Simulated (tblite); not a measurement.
A geometry optimisation, step by step.

C5H10GeN2.
Numbering: `[H]/[N:5]=[CH:4]/[C@@:2]([CH3:1])([GeH3:3])[CH2:6][C:7]#[N:8]` (hydrogens: H9, H10, H11 on C1; H12, H13, H14 on Ge3; H15 on C4; H16 on N5; H17, H18 on C6)

Computed with GFN2-xTB (tblite), gas phase: L-BFGS steps from a force-field or distance-geometry start until the largest atomic force falls under 0.01 eV/Å. 5 of its 82 geometries are shown.

Step 0: E = -638.7843 eV, largest atomic force 4.526 eV/Å
```
atom  x, y, z in Å  |  force x, y, z in eV/Å
C1     -0.929    0.881    0.901   -0.698   0.917   1.239
C2     -0.117   -0.027    0.018    1.170   0.845   0.447
Ge3    -1.230   -1.468   -0.568   -1.275  -1.097  -1.396
C4      0.478    0.681   -1.164   -0.432  -1.043  -1.357
N5      0.413    0.042   -2.264    0.045   0.539   0.461
C6      1.051   -0.469    0.890    1.804   0.581   0.388
C7      1.817    0.740    1.299    1.786   2.386   1.219
N8      2.431    1.689    1.647   -2.338  -3.610  -1.408
H9     -0.296    1.275    1.746   -0.684   0.126  -0.907
H10    -1.754    0.323    1.420    0.476   0.467  -0.605
H11    -1.353    1.712    0.306    0.068  -0.358   0.551
H12    -2.294   -0.844   -1.545    0.538  -0.457   0.691
H13    -0.510   -2.571   -1.341   -0.234   0.241   0.363
H14    -1.964   -2.024    0.692    0.335   0.149  -0.569
H15     0.926    1.662   -1.065    0.087   0.267   0.282
H16     0.802    0.473   -3.126   -0.195  -0.154   0.849
H17     1.791   -1.082    0.321   -0.571   0.053   0.391
H18     0.729   -0.984    1.822    0.118   0.148  -0.641
```

Step 20: E = -639.3597 eV, largest atomic force 0.222 eV/Å
```
atom  x, y, z in Å  |  force x, y, z in eV/Å
C1     -0.970    0.991    0.921    0.026   0.059  -0.041
C2     -0.098    0.045    0.100   -0.019  -0.093  -0.023
Ge3    -1.179   -1.473   -0.646   -0.169  -0.135  -0.049
C4      0.447    0.702   -1.121    0.021  -0.089  -0.061
N5      0.313    0.047   -2.185   -0.068   0.050   0.050
C6      1.101   -0.472    0.915   -0.018  -0.007   0.019
C7      1.912    0.633    1.352    0.126   0.053  -0.119
N8      2.529    1.553    1.639   -0.027  -0.078   0.054
H9     -0.386    1.558    1.643    0.036   0.042   0.028
H10    -1.749    0.441    1.451    0.087  -0.012   0.026
H11    -1.454    1.698    0.252   -0.131   0.051  -0.023
H12    -2.255   -0.964   -1.542    0.007   0.013   0.042
H13    -0.444   -2.569   -1.331    0.137   0.009  -0.009
H14    -1.872   -2.134    0.528    0.011   0.046   0.010
H15     0.944    1.671   -1.021   -0.002   0.026  -0.013
H16     0.690    0.446   -3.041    0.038   0.065   0.019
H17     1.697   -1.137    0.278    0.034   0.027   0.123
H18     0.767   -1.029    1.795   -0.089  -0.028  -0.036
```

Step 40: E = -639.4269 eV, largest atomic force 0.117 eV/Å
```
atom  x, y, z in Å  |  force x, y, z in eV/Å
C1     -0.963    1.044    0.878    0.038  -0.036  -0.007
C2     -0.116    0.063    0.076   -0.039  -0.038  -0.043
Ge3    -1.162   -1.493   -0.658    0.054   0.012  -0.029
C4      0.445    0.727   -1.133    0.034   0.006   0.108
N5      0.223    0.155   -2.227   -0.008   0.018  -0.074
C6      1.025   -0.489    0.949   -0.035  -0.003  -0.034
C7      1.939    0.535    1.377   -0.084  -0.067  -0.046
N8      2.653    1.368    1.698    0.049   0.074   0.019
H9     -0.337    1.796    1.357   -0.016   0.081  -0.012
H10    -1.514    0.511    1.650   -0.031  -0.016   0.056
H11    -1.681    1.540    0.227   -0.012   0.013   0.002
H12    -2.266   -1.100   -1.574    0.027   0.012  -0.007
H13    -0.238   -2.480   -1.284   -0.037  -0.010  -0.044
H14    -1.797   -2.215    0.507    0.001   0.042   0.036
H15     1.008    1.659   -1.001   -0.014  -0.047  -0.002
H16     0.600    0.597   -3.063   -0.010  -0.019   0.024
H17     1.580   -1.242    0.380    0.059  -0.009   0.022
H18     0.591   -0.970    1.831    0.024  -0.012   0.031
```

Step 61: E = -639.4383 eV, largest atomic force 0.064 eV/Å
```
atom  x, y, z in Å  |  force x, y, z in eV/Å
C1     -0.962    1.023    0.868   -0.005  -0.001   0.003
C2     -0.105    0.037    0.081    0.018   0.006   0.009
Ge3    -1.170   -1.487   -0.675   -0.004  -0.004   0.020
C4      0.470    0.708   -1.115    0.026  -0.041  -0.041
N5      0.212    0.175   -2.222   -0.025   0.011   0.007
C6      1.034   -0.500    0.966    0.010   0.010   0.005
C7      1.922    0.553    1.380    0.012   0.015   0.008
N8      2.616    1.412    1.677   -0.019  -0.016   0.006
H9     -0.362    1.851    1.248   -0.008   0.001   0.012
H10    -1.433    0.517    1.709   -0.001   0.007   0.017
H11    -1.746    1.426    0.229   -0.004   0.003  -0.002
H12    -2.268   -1.040   -1.570   -0.001   0.006  -0.004
H13    -0.296   -2.494   -1.337   -0.003  -0.003  -0.014
H14    -1.815   -2.185    0.501   -0.001  -0.011  -0.003
H15     1.076    1.608   -0.968   -0.005   0.011   0.005
H16     0.594    0.626   -3.050    0.017  -0.001  -0.019
H17     1.617   -1.245    0.413   -0.019   0.000   0.006
H18     0.608   -0.980    1.854    0.012   0.006  -0.015
```

Step 81: E = -639.4392 eV, largest atomic force 0.008 eV/Å
```
atom  x, y, z in Å  |  force x, y, z in eV/Å
C1     -0.960    1.022    0.866    0.003   0.000  -0.002
C2     -0.101    0.036    0.080    0.002   0.002  -0.003
Ge3    -1.173   -1.485   -0.675    0.002  -0.002   0.004
C4      0.475    0.700   -1.121    0.002   0.003   0.001
N5      0.206    0.170   -2.226   -0.002  -0.003  -0.003
C6      1.038   -0.494    0.968    0.000  -0.003  -0.002
C7      1.919    0.561    1.391   -0.003  -0.006   0.002
N8      2.606    1.420    1.704   -0.003   0.005   0.000
H9     -0.366    1.857    1.238    0.003   0.002   0.002
H10    -1.419    0.517    1.716   -0.005   0.003   0.003
H11    -1.754    1.415    0.233   -0.001  -0.002  -0.007
H12    -2.277   -1.020   -1.555    0.000  -0.002   0.004
H13    -0.313   -2.489   -1.363    0.000   0.004  -0.003
H14    -1.809   -2.198    0.495   -0.001  -0.001   0.004
H15     1.090    1.595   -0.975    0.001   0.002  -0.007
H16     0.592    0.613   -3.057    0.000   0.004   0.007
H17     1.625   -1.236    0.416    0.004  -0.003  -0.002
H18     0.613   -0.977    1.853   -0.003  -0.004  -0.001
```

Task: Summarise the path.

Result: The energy falls by 63.19 kJ/mol from step 0 to step 81; nine tenths of that is first reached at step 23. It rises by more than 0.2 meV at step 1. The largest force goes from 4.526 to 0.008 eV/Å. Among the bonds C2–Ge3 changes most, from 1.913 to 2.009 Å; the atoms move by 0.309 Å rms after alignment.

The cost below is that of the whole relaxation. Time: 0.48 s. Hardware: an Arm Neoverse V2 with one thread, on a shared host.
